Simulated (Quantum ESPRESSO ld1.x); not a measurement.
Values are calculated unless marked as measured or tabulated.
Fr45+, 42 electrons, occupied as [Kr] 4d6.

Code: ld1.x of Quantum ESPRESSO 7.5. Model: non-relativistic Kohn-Sham, LDA (Slater exchange, VWN5 correlation), spin-unpolarised, spherical densities, point nucleus; relativity is left out, which matters for an element this heavy.

Energy parts (hartree):
total: -21125.8754
kinetic: 21121.8291
electron-nucleus: -46643.0759
Hartree: 4696.4426
exchange-correlation: -301.0713

Orbitals (lengths in bohr, moments of r in powers of bohr; <r^-3> diverges for s and p1/2; r(90%) holds 90 % of the orbital's charge):
| orbital | occ. | eigenvalue (hartree) | <r^4> | <r^-3> | r(90%) | <r^2> |
|---|---|---|---|---|---|---|
| 1s | 2 | -3360.8278 | 4.116e-07 | - | 0.0309 | 0.0004043 |
| 2s | 2 | -639.3640 | 0.00006488 | - | 0.112 | 0.006232 |
| 2p | 6 | -620.0845 | 0.00004034 | 23610 | 0.0992 | 0.004582 |
| 3s | 2 | -213.2148 | 0.002010 | - | 0.262 | 0.03700 |
| 3p | 6 | -204.1400 | 0.001744 | 5413 | 0.254 | 0.03377 |
| 3d | 10 | -187.3355 | 0.001114 | 974.5 | 0.228 | 0.02561 |
| 4s | 2 | -98.3232 | 0.02845 | - | 0.504 | 0.1436 |
| 4p | 6 | -94.2123 | 0.02795 | 1731 | 0.503 | 0.1412 |
| 4d | 6 | -86.8342 | 0.02567 | 300.0 | 0.496 | 0.1328 |

The highest occupied level is 4d at -2362.9 eV. For comparison, the ionisation energy in NIST's Atomic Spectra Database is 2384 eV (theoretical). In exact Kohn-Sham theory the highest level is minus the ionisation energy, but local and semilocal functionals leave it too shallow, through self-interaction and a potential that decays too fast; potentials with the right tail come closer. Virial ratio -V/T = 2.00019. Summed over all electrons, <r^2> = 2.505 bohr^2, which gives a Langevin (diamagnetic) susceptibility term of -1.98 x 10^-6 cm^3/mol.

Beside tabulated values, note that spin-unpolarised runs miss the spin-polarisation part of the exchange energy of open shells.

Time and hardware: the run behind this took 1.1 s (wall time) on one thread (processor not recorded).
